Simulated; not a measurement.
One change: `C[N](C)[Ga]([F])[Br]` becomes `C[N](C)[Ga]([OH])[F]`.

PBE0-D4/def2-TZVP geometries, multiplicity 1. Each molecule was computed in one conformer, which needn't be the lowest.

Scalar relativity is left out up to krypton.

```csv
property,`C[N](C)[Ga]([F])[Br]`
HOMO energy (PBE0/def2-TZVPP) / eV,-6.88
size of the dipole moment (B3LYP/def2-TZVPP) / D,2.80
HOMO–LUMO gap (ωB97M-V/def2-TZVPP) / eV,9.97
size of the dipole moment (ωB97M-V/def2-TZVPP) / D,2.71
HOMO–LUMO gap (PBE0/def2-TZVPP) / eV,5.79
HOMO–LUMO gap (B3LYP/def2-TZVPP) / eV,5.27
```

Question: What does the change do to each property? (Estimate.)

Answer: the program gave:
```csv
property,`C[N](C)[Ga]([OH])[F]`,shift
HOMO energy (PBE0/def2-TZVPP) / eV,-6.63,0.25
size of the dipole moment (B3LYP/def2-TZVPP) / D,1.35,-1.45
HOMO–LUMO gap (ωB97M-V/def2-TZVPP) / eV,10.07,0.10
size of the dipole moment (ωB97M-V/def2-TZVPP) / D,1.26,-1.45
HOMO–LUMO gap (PBE0/def2-TZVPP) / eV,5.97,0.18
HOMO–LUMO gap (B3LYP/def2-TZVPP) / eV,5.41,0.14
```

With PBE0 the HOMO rises by 0.25 eV and the LUMO rises by 0.43 eV, so the gap widens by about 0.18 eV. PBE moves the HOMO by 0.29 eV and ωB97M-V by 0.24 eV. Dipoles are sizes alone; their direction can turn.

B3LYP here is the variant with VWN-RPA as its local correlation; programs differ in this.

Spin–orbit coupling is left out; it splits and shifts lone-pair levels of the heavy atoms by tenths of an eV.

Positive LUMOs are unbound, so they and the gaps depend on the basis.

Wall-clock times of runs on species here (12 to 13 atoms): PBE0-D4/def2-TZVPP single point (2 runs), 2.2 to 6.5 s each; wB97M-V/def2-TZVPP single point (2 runs), 6.5 s each; B97M-V/def2-TZVPP single point, 7.5 s; PBE0-D4/def2-TZVP relaxation (2 runs), 27 to 32 s each; PBE0-D4/def2-TZVP vibrational analysis, 2 min. They ran on one NVIDIA H100 GPU, with 2 threads of AMD EPYC 7R13 (where recorded). Some hosts and some GPUs were shared, so the times are rough. The program was a development build.
